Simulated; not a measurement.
Consider the cleavage of the Si–Si bond: `OB[SiH2][SiH2]F` + `CBO` → `CBO[SiH2]F` + `OB[SiH3]`.

Computed with an electronic-structure code on PBE0-D4/def2-TZVP structures; ΔE is electronic, products minus reactants. CCSD(T)/CBS adds triple-zeta CCSD(T) − MP2 to the extrapolated MP2 energy (def2 sets, frozen cores). Functionals use def2-TZVPP. Each species was taken in one conformer, which may not be the lowest.

```csv
level,ΔE (eV)
r2SCAN-D4,-0.96
PBE0-D4,-0.85
ωB97M-V,-1.05
PBE,-0.76
HF/def2-TZVPP,-1.41
HF/def2-QZVPP,-1.44
MP2/CBS(def2),-1.13
CCSD/CBS(def2),-1.11
```

**Question.** What does CCSD(T)/CBS give? (Estimate.)

**Answer.** The calculation gave: -1.06 eV. The listed levels differ from it by 0.10, 0.21, 0.01, 0.30, -0.35, -0.38, -0.07, -0.05 eV.

Largest T1 diagnostic among the species: 0.014.

The D4 term adds +0.04 eV with B3LYP and +0.02 eV with PBE0; it sums over pairs of atoms, weighted by their polarisabilities, and B3LYP, whose exchange is more repulsive, gets the larger term. From PBE to PBE0 (25 % exact exchange), in def2-TZVPP and without D4, ΔE moves by −0.11 eV. In def2-TZVPP, CCSD(T) changes the Hartree–Fock value by +0.34 eV (the triples alone add +0.05 eV) and MP2 changes it by +0.27 eV.

B3LYP here is the variant with VWN-RPA as its local correlation; programs differ in this.

CCSD(T)/CBS has its own doubt, a few kJ/mol and more with outer-core shells, so smaller differences from it don't rank the levels.

Wall times of runs on species here (8 to 11 atoms): PBE0-D4/def2-TZVPP single point (4 runs), 1.2 to 2.7 s each; CCSD(T)/def2-TZVPP single point (4 runs), 17 s to 2.5 min each. They ran on 2 to 4 threads of Arm Neoverse V1 or Arm Neoverse V2 (where recorded). Some hosts were shared, so the times are rough. The program was a development build.
